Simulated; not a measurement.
# Ligand exchange: NaNH2 + GeH3(SH) → NaSH + GeH3(NH2)

Species: NaNH2 `[NH2][Na]`, singlet; GeH3(SH), singlet; NaSH `[Na][SH]`, singlet; GeH3(NH2), singlet. The partners trade NH2 for SH: Na–NH2 and Ge–SH bonds give way to Na–SH and Ge–NH2.

Shapes, held fixed at every level: PBE0-D4/def2-TZVP. Programs: an electronic-structure code. The zero-point and thermal change to 298 K, harmonic and unscaled (PBE0-D4/def2-TZVP), is +4.2 kJ/mol.

Q: Estimate ΔH(298 K) of this reaction.

A: The highest level, CCSD(T)/def2-TZVPP, gives ΔH(298 K) = -96.3 kJ/mol; the levels span -98.8 to -93.1. The column of differences is taken from that level and isn't an error. No measured value is set beside it here. Relativity is left out for Ge unless named. Correlated rows may include outer-core shells of Ge, Na, which these sets cover unevenly. Core time is wall time times threads, on shared x86 and Arm servers, and rough.

| level | kind | ΔH(298 K) (kJ/mol) | less CCSD(T)/def2-TZVPP | core time (sum over the molecules) |
| --- | --- | --- | --- | --- |
| r2SCAN-D4/def2-TZVPP | meta-GGA | -93.1 | +3.2 | 15 s |
| PBE0-D4/def2-TZVPP | global hybrid | -94.8 | +1.5 | 8.4 s |
| r2SCAN0-D4/def2-TZVPP | global hybrid | -98.8 | -2.5 | 16 s |
| wB97M-V/def2-TZVPP | range-separated hybrid | -94.7 | +1.6 | 34 s |
| wB97X-V/def2-TZVPP | range-separated hybrid | -96.3 | 0.0 | 23 s |
| B2PLYP/def2-TZVPP | double hybrid | -93.9 | +2.4 | 15 s |
| MP2/def2-TZVPP | perturbation theory | -93.9 | +2.4 | – |
| CCSD(T)/def2-TZVPP | coupled cluster or CI | -96.3 | 0.0 | 70 s |

Time and hardware: 25 timed runs behind this (inputs of 3 to 7 atoms) took 0.7 to 38 s of wall time each (median 2.8 s), on 2 threads (processor not recorded). Among them: PBE0-D4/def2-TZVPP single point (3 runs), 0.7 to 1.6 s each; r2SCAN0-D4/def2-TZVPP single point (3 runs), 1.2 to 3.2 s each; wB97M-V/def2-TZVPP single point (3 runs), 2.5 to 6.5 s each; PBE0-D4/def2-TZVP vibrational analysis (4 runs), 5.5 to 38 s each. Each time covers all that its run computed. The program was a development build.
